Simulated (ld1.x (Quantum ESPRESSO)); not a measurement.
## Cutoff test, F (Z = 9), TM

```json
{
 "Element": "F (Z = 9)",
 "Generator": "ld1.x (Quantum ESPRESSO) 7.5",
 "Type": "norm-conserving Troullier–Martins (Kleinman–Bylander form)",
 "Functional": "BLYP",
 "Relativity": "non-relativistic",
 "Frozen core": "[He]",
 "Valence charge": "7",
 "Reference configuration": "2s2 2p4.75 (charge +0.25)",
 "Partial waves": "2s (bound): rc 0.60 bohr; 3d channel at -0.1 Ry: rc 1.90 bohr; 2p (bound): rc 1.80 bohr",
 "Local potential": "the p channel",
 "Core correction": "none"
}
```

The pseudo-atom Hamiltonian at the reference potential is diagonalised in spherical Bessel functions j_l(qr) that vanish at 20 bohr, with q² up to the cutoff. All-electron valence levels (Ry): 2s -2.4787, 2p -1.1072.

How do the lowest levels (Ry) of each channel move with the cutoff, and are there ghosts?

| cutoff (Ry) | s #1 | s #2 | d #1 | p #1 | p #2 | f #1 | Σ f·Δε (mRy) |
| --- | --- | --- | --- | --- | --- | --- | --- |
| 8 | -2.1865 | -0.1038 | 0.0560 | -0.1528 | 0.0287 | 0.1022 | 5117.1 |
| 18 | -2.2938 | -0.1075 | 0.0560 | -0.5952 | -0.0009 | 0.1022 | 2801.3 |
| 35 | -2.3348 | -0.1080 | 0.0560 | -1.0687 | -0.0118 | 0.1022 | 470.2 |
| 55 | -2.4213 | -0.1101 | 0.0560 | -1.1066 | -0.0126 | 0.1022 | 117.0 |
| 80 | -2.4627 | -0.1115 | 0.0560 | -1.1069 | -0.0126 | 0.1022 | 32.7 |
| 120 | -2.4716 | -0.1119 | 0.0560 | -1.1072 | -0.0126 | 0.1022 | 13.7 |
| 200 | -2.4761 | -0.1120 | 0.0560 | -1.1072 | -0.0126 | 0.1022 | 4.7 |
| 350 | -2.4783 | -0.1121 | 0.0560 | -1.1072 | -0.0126 | 0.1022 | 0.2 |
| 400 | -2.4784 | -0.1121 | 0.0560 | -1.1072 | -0.0126 | 0.1022 | 0.0 |

Result: no extra level below or beside the all-electron valence levels (s, d, p, f tested); 10 mRy is reached at 180 Ry and 1 mRy at 260 Ry.

Its largest configuration-test error is +1595 meV.

Timing: the calculation behind this took 5.6 s on one thread (processor not recorded).
